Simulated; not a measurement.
Results at the PBE0-D4/def2-TZVP geometry: LUMO energy (PBE/def2-TZVPP) -1.80 eV; LUMO energy (ωB97M-V/def2-TZVPP) 1.32 eV; LUMO energy (B3LYP/def2-TZVPP) -1.04 eV.

Question: Which molecule gave them?
A. `CB(O)[SiH2]I`
B. `C=[C](F)[SnH2][CH3]`
C. `FC1([SiH3])N=CO1`
D. `OC(F)=C=N[SiH3]`

Answer: C. The others give `OC(F)=C=N[SiH3]`: -2.45, 0.86, -1.62; `CB(O)[SiH2]I`: -2.31, 0.39, -1.63; `C=[C](F)[SnH2][CH3]`: -1.02, 1.52, -0.28.

B3LYP here is the variant with VWN-RPA as its local correlation; programs differ in this.

Wall times of runs on species here: PBE0-D4/def2-TZVP relaxation (4 runs), 14 to 69 s each. They ran on 4 threads of various AMD EPYC, Arm Neoverse and Intel Xeon processors. Shared hosts; development build.
